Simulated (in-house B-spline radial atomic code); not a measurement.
Configurations of Bk VII (Bk6+), with energies counted from [Rn] (5f5/2)5. All numbers are computed (Dirac-Hartree-Fock, average of each configuration as written; Fermi nucleus of rms radius 5.81532 fm) with a radial B-spline atomic code at the basis-set limit, not measured. Energies include first-order Breit, QED and recoil terms.

Occupations are held fixed; configurations that lie above the ionisation limit could autoionise.

```
                                                  configuration  E - E(ref) (eV)  highest orbital  its <r> (bohr)
              [Xe] 4f14 5d10 (5f5/2)5 6s2 (6p1/2)2 (6p3/2)3 7s1           37.887            7s1/2           2.552
[Xe] 4f14 5d10 (5f5/2)2 (5f7/2)3 6s2 (6p1/2)1 (6p3/2)4 (6d3/2)1           54.687            6d3/2           1.897
          [Xe] 4f14 (5d3/2)4 (5d5/2)5 (5f5/2)5 6s2 6p6 (6g7/2)1           191.63            6g7/2           5.661
 [Xe] 4f14 (5d3/2)4 (5d5/2)5 (5f5/2)1 (5f7/2)4 6s2 6p6 (9p3/2)1           205.38            9p3/2           7.229
              [Xe] 4f14 (5d3/2)4 (5d5/2)5 (5f7/2)5 6s2 6p6 10s1           210.65           10s1/2           8.949
```

**Question.** Order these further configurations by energy, lowest first.
A. [Rn] (5f5/2)4 (5f7/2)1
B. [Xe] 4f14 (5d3/2)3 (5d5/2)6 (5f7/2)5 6s2 6p6 7s1
C. [Rn] (5f5/2)1 (5f7/2)4
D. [Rn] (5f7/2)5
E. [Xe] 4f14 (5d3/2)3 (5d5/2)6 (5f7/2)5 6s2 6p6 9s1

**Answer.** A (3.2656 eV), C (9.0164 eV), D (9.5805 eV), B (174.35 eV), E (210.6 eV).

**Question.** How far above the reference does [Xe] 4f14 (5d3/2)3 (5d5/2)6 (5f5/2)3 (5f7/2)2 6s2 6p6 8s1 lie?

**Answer.** 199.54 eV; its least bound orbital is 8s1/2 with <r> = 4.258 bohr.

Timing: 12 timed runs behind this took 2.2 to 2.9 s of wall time each (median 2.6 s), on one thread (processor not recorded).
